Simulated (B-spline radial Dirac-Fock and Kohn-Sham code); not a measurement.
## Scattering functions of U⁶⁸⁺

System: uranium as U⁶⁸⁺, [Ar] 3d6.

The run's input, task.json:

```json
{"items": [{
  "Z": 92,
  "q": 68,
  "cfg": [[1, 0, 2], [2, 0, 2], [2, 1, 6], [3, 0, 2], [3, 1, 6], [3, 2, 6]],
  "A": 238,
  "rrms": 5.8571,
  "do": ["scatter"],
  "s": [0.0, 0.05, 0.1, 0.15, 0.2, 0.25, 0.3, 0.35, 0.4, 0.45, 0.5, 0.6, 0.7, 0.8, 0.9, 1.0, 1.1, 1.2, 1.4, 1.6, 1.8, 2.0, 2.5, 3.0, 3.5, 4.0, 5.0, 6.0],
  "pz": [0, 0.1, 0.2, 0.3, 0.4, 0.5, 0.6, 0.8, 1.0, 1.2, 1.4, 1.6, 1.8, 2.0, 2.5, 3.0, 4.0, 5.0, 7.0, 10.0, 15.0, 20.0, 30.0, 40.0, 60.0, 100.0],
  "hv_scatter": [1000, 2000, 8047.8, 10000, 20000, 30000, 50000, 100000]
}]}
```

Launch: `python xray_run.py task.json out`

Method: Dirac-Fock orbitals of the configuration average with a finite nucleus. Computed with a B-spline atomic structure program. f₀ is the Fourier transform of the spherical electron density, S the Waller-Hartree incoherent function, and s = sin θ/λ.

```
s (Å⁻¹)      f₀       S
      0  24.000   0.000
   0.05  23.994   0.006
    0.1  23.975   0.023
   0.15  23.944   0.051
    0.2  23.901   0.091
   0.25  23.845   0.141
    0.3  23.778   0.203
   0.35  23.698   0.275
    0.4  23.607   0.358
   0.45  23.504   0.451
    0.5  23.389   0.554
    0.6  23.128   0.790
    0.7  22.824   1.062
    0.8  22.480   1.368
    0.9  22.100   1.703
      1  21.685   2.066
    1.1  21.240   2.453
    1.2  20.768   2.860
    1.4  19.755   3.719
    1.6  18.676   4.619
    1.8  17.559   5.535
      2  16.430   6.447
    2.5  13.705   8.614
      3  11.324  10.522
    3.5   9.414  12.141
      4   7.981  13.500
      5   6.220  15.615
      6   5.273  17.188
```

f₀ starts at the number of electrons, 24, and has fallen to half at s ≈ 2.86 Å⁻¹. The sum of ⟨r²⟩ over the electrons is 0.3374 bohr².
